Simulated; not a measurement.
PBE against PBE0 for Al(Me)(OiPr), multiplicity 2. Each level is taken at its own relaxed geometries (where no basis is named, def2-TZVP; DFT functionals carry a dispersion term only where D3 is named).

The structure compared is the lowest at PBE0 among those that both levels reach and that pass the checks made (modes over 15 cm⁻¹, clear bonding, no singlet with degenerate open orbitals and, where defined, T1 under 0.022 for singlets or 0.03 for open shells and <S²> within 0.1 of the pure value). Its geometry at PBE0:

```xyz
16

Al    -1.3796     0.3183    -1.4924
C     -3.2651     0.0796    -0.9836
H     -3.4046    -0.9276    -0.5787
H     -3.9514     0.2215    -1.8197
H     -3.5189     0.7960    -0.1958
O     -0.2566     0.0530    -0.2500
C      1.1366     0.0820    -0.0626
C      1.6200    -1.3013     0.3315
C      1.4806     1.1203     0.9889
H      1.6306     0.3661    -1.0045
H      1.1393    -1.6154     1.2616
H      2.7027    -1.3090     0.4799
H      1.3740    -2.0304    -0.4435
H      1.1356     2.1096     0.6806
H      0.9966     0.8692     1.9363
H      2.5602     1.1680     1.1521
```
Charge 0, spin multiplicity 2.

| quantity | PBE | PBE0 | PBE − PBE0 |
|---|---|---|---|
| mean C–Al bond (Å) | 1.983 | 1.967 | +0.016 |
| mean C–C bond (Å) | 1.527 | 1.517 | +0.009 |
| mean C–H bond (Å) | 1.101 | 1.094 | +0.007 |
| mean O–Al bond (Å) | 1.717 | 1.696 | +0.021 |
| mean O–C bond (Å) | 1.424 | 1.406 | +0.018 |
| highest mode (cm⁻¹) | 3070 | 3148 | -78 |
| harmonic zero-point energy (kcal/mol) | 80.94 | 83.50 | -2.56 |

The ab initio and DFT runs are unrestricted. Only some starts were tried; other isomers or loose complexes may lie lower. Modes are matched by rank, not by symmetry. 

PBE0 is itself an approximate functional, so these are differences between two approximations. Differences are taken before rounding.
Like structures have the same bonds, angles within 12° and torsions within 30°; open shells and d-metal species must also agree within 0.045 Å and 12 % in the top mode, and such a diatomic may not be both longer by over 0.015 Å and stiffer by over 3 % at one level, to screen out the grossest mismatches of electronic state.
Bonds are judged by distance (1.2 times the sum of covalent radii, 1.32 for bridging hydrogen, 1.5 where pieces are held stiffly; atoms across a flat four-ring of two O, N, S or halogen bridges, and doubly bridged s-block atoms, are not joined).
